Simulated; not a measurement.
Reactions of C2H6ClNSi, SMILES `N=C([SiH3])CCl`.

Gas-phase electronic energies from the program, PBE0-D4/def2-TZVP geometries. CCSD(T)/CBS adds triple-zeta CCSD(T) − MP2 to the extrapolated MP2 energy (def2 sets, frozen cores). This one scheme is used for every species. Functionals use def2-TZVPP. B3LYP here is the variant with VWN-RPA as its local correlation; programs differ in this. Triplets are unrestricted, without spin–orbit coupling. Elements past krypton have def2 core potentials. For Br, Ga, I, Te outer-core shells are correlated without core-valence functions, which leaves a few kJ/mol of doubt a bond. Scalar relativity is left out up to krypton. One conformer a species, not always the lowest.

| reaction | CCSD(T)/CBS(def2) (kJ/mol) |
| --- | --- |
| `N=C([SiH3])CCl` + H₂ → `N=CCCl` + SiH₄ | ? |
| `N=C([SiH3])CCl` + `[OH][GaH][F]` → `[F][GaH][O][SiH3]` + `N=CCCl` | -116 |
| `N=C([SiH3])CCl` + `O[SiH]1[SiH2][SiH2]1` → `O[Si@@H]1[SiH2][Si@H]1[SiH3]` + `N=CCCl` | -36 |
| `N=C([SiH3])CCl` + HI → `N=C([SiH3])CI` + HCl | -23 |
| `N=C([SiH3])CCl` + `O[SiH](Br)O[SiH3]` → `[SiH3]O[SiH](Br)O[SiH3]` + `N=CCCl` | -118 |
| `N=C([SiH3])CCl` → `[CH2]` (triplet) + `N=C([SiH3])Cl` | ? |
| `N=C([SiH3])CCl` + H₂Te → `ClC[TeH]` + `N=C[SiH3]` | ? |
| `N=C([SiH3])CCl` + H₂ → `CCl` + `N=C[SiH3]` | -34 |
| `N=C([SiH3])CCl` + H₂Te → `N=C([SiH3])[TeH]` + `CCl` | -8 |
| `N=C([SiH3])CCl` + NH₃ → `N=C(N)[SiH3]` + `CCl` | -5 |

(1) Fill in the missing values. (Best estimate.)

Largest T1 diagnostic: 0.015, for `O[Si@@H]1[SiH2][Si@H]1[SiH3]`.

Results:

(1) Computed: `N=C([SiH3])CCl` + H₂ → `N=CCCl` + SiH₄: -32.4 kJ/mol; `N=C([SiH3])CCl` → `[CH2]` (triplet) + `N=C([SiH3])Cl`: +413.8 kJ/mol; `N=C([SiH3])CCl` + H₂Te → `ClC[TeH]` + `N=C[SiH3]`: +29.6 kJ/mol.

Wall-clock times of runs on species here (2 to 13 atoms): PBE0-D4/def2-TZVPP single point (22 runs), 0.05 to 8.6 s each on 2 to 4 threads, plus one NVIDIA H100 GPU for one of the runs; PBE0-D4/def2-TZVP vibrational analysis (17 runs), 0.15 s to 4.4 min each on 2 to 4 threads, plus one NVIDIA H100 GPU for one of the runs. They ran on various AMD EPYC, Arm Neoverse and Intel Xeon processors (where recorded). Some hosts and some GPUs were shared with other jobs. The program was a development build.
